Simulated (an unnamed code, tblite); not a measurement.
Forces on (MeMg-mu-H)2 (C2H8Mg2) at its B3LYP-D4/def2-SVP geometry. The state is a singlet with charge 0.

The xTB rows come from tblite.

GFN1-xTB (tblite), largest force 0.44 eV/Å:

```xyz
12
positions Å, forces eV/Å
Mg    0.953    0.373    0.957    0.139    0.063    0.130
C     2.380    0.981    2.361    0.291    0.116    0.300
H     0.916   -0.257   -0.817    0.321   -0.081   -0.290
Mg   -0.958   -0.410   -0.937   -0.133   -0.050   -0.142
C    -2.381   -0.973   -2.363   -0.302   -0.123   -0.285
H    -0.920    0.212    0.840   -0.320    0.083    0.289
H     3.288    0.353    2.327   -0.375    0.192   -0.028
H     1.993    0.940    3.394    0.100   -0.013   -0.417
H     2.708    2.021    2.182   -0.174   -0.368   -0.002
H    -3.368   -1.173   -1.911    0.405    0.082   -0.121
H    -2.530   -0.183   -3.122    0.108   -0.234    0.316
H    -2.081   -1.884   -2.910   -0.060    0.331    0.252
```

GFN2-xTB (tblite), largest force 0.79 eV/Å:

```
Mg 0.319 0.128 0.317
C 0.244 0.110 0.233
H 0.578 -0.146 -0.522
Mg -0.319 -0.134 -0.315
C -0.238 -0.090 -0.248
H -0.578 0.149 0.521
H -0.331 0.249 0.055
H 0.192 0.020 -0.378
H -0.101 -0.376 0.093
H 0.363 0.058 -0.213
H 0.026 -0.302 0.263
H -0.154 0.334 0.195
```

PBE-D4/def2-TZVP (unnamed code), largest force 0.13 eV/Å:

```
Mg 0.029 0.012 0.029
C 0.087 0.041 0.081
H 0.073 -0.018 -0.066
Mg -0.030 -0.012 -0.029
C -0.083 -0.030 -0.089
H -0.073 0.019 0.066
H -0.079 0.038 -0.010
H 0.014 -0.004 -0.087
H -0.036 -0.082 0.001
H 0.084 0.019 -0.018
H 0.023 -0.054 0.068
H -0.009 0.070 0.053
```

Wall-clock with 12 atoms in the input: PBE-D4/def2-TZVP single point in the unnamed code, 1.8 s on 4 threads, on Arm Neoverse V2. Time covers all that its run computed. The hosts were shared with other jobs. The unnamed code was a development build.
